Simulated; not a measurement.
Al(F)2(Cl)(SH2) (AlClF₂H₂S), SMILES S.[F][Al]([F])[Cl] (of its parts, which are bonded in the computed structure), neutral, multiplicity 1.

Coordinates come from a PBE0-D3(BJ)/def2-SVP optimisation. The structure was generated by enumeration; whether it is a known compound was not checked.

Two levels are set side by side: PBE/def2-SVPD and CAM-B3LYP/def2-SVPD. Energy differences of separate SCF runs at the same geometry; the states with an electron removed or added have multiplicity 2 and 2. Differences are taken from unrounded values.

| quantity | CAM-B3LYP |
|---|---|
| vertical ionisation energy (eV) | 11.79 |
| vertical singlet–triplet gap (eV) | 6.77 |

Q: What does PBE give, and how far is it from CAM-B3LYP? (An estimate is asked for; the answer gives what the named calculation found.)

A: 
| quantity | PBE | PBE minus CAM-B3LYP |
|---|---|---|
| vertical ionisation energy (eV) | 11.06 | -0.72 |
| vertical singlet–triplet gap (eV) | 6.28 | -0.50 |
